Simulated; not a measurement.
Reactions of C₃H₅FGe (`[CH3][GeH2][C]#CF`).

Gas-phase electronic energies from the program, PBE0-D4/def2-TZVP geometries. CCSD(T)/CBS adds triple-zeta CCSD(T) − MP2 to the extrapolated MP2 energy (def2 sets, frozen cores). This one scheme is used for every species. Functionals use def2-TZVPP. For Ge, Se outer-core shells are correlated without core-valence functions, which leaves a few kJ/mol of doubt a bond. Scalar relativity is left out up to krypton. Each species was taken in one conformer, which may not be the lowest.

```csv
reaction,PBE0-D4 (kcal/mol),ωB97M-V (kcal/mol),CCSD/CBS(def2) (kcal/mol),CCSD(T)/CBS(def2) (kcal/mol)
`[CH3][GeH2][C]#CF` + CH₃SH → `C[S][GeH2][CH3]` + `C#CF`,-5.9,-5.2,-5.0,-5.2
`[CH3][GeH2][C]#CF` + `C[SiH2]F` → `[CH3][GeH2][C]#C[SiH](C)F` + H–F,-40.0,-40.5,-44.5,-45.1
`[CH3][GeH2][C]#CF` + H₂S → `FC#CS` + `[CH3][GeH3]`,15.7,17.7,19.2,19.0
`[CH3][GeH2][C]#CF` + `CS[SiH3]` → `C[S][GeH2][CH3]` + `FC#C[SiH3]`,-2.4,-2.2,-2.1,-2.2
`[CH3][GeH2][C]#CF` + H–F → `FC#CF` + `[CH3][GeH3]`,42.0,42.9,46.7,47.3
`[CH3][GeH2][C]#CF` + `C[NH][AlH][F]` → `C[N](C)[AlH][F]` + `FC#[C][GeH3]`,14.1,14.6,15.4,15.2
`[CH3][GeH2][C]#CF` + SiH₄ → `FC#[C][GeH2][SiH3]` + CH₄,-9.1,-6.9,-7.0,-7.2
`[CH3][GeH2][C]#CF` + `C[SeH]` → `[CH3][GeH2][Se]C` + `C#CF`,-9.0,-8.1,-8.3,-8.4
```

Largest T1 diagnostic: 0.013, for `FC#CS`.

Wall-clock times of runs on species here: PBE0-D4/def2-TZVP vibrational analysis (21 runs), 1.2 s to 9.3 min each. They ran on 2 to 4 threads of various AMD EPYC, Arm Neoverse and Intel Xeon processors (where recorded), plus one NVIDIA H100 GPU for one of the runs. Some shared hosts and GPUs; development build.
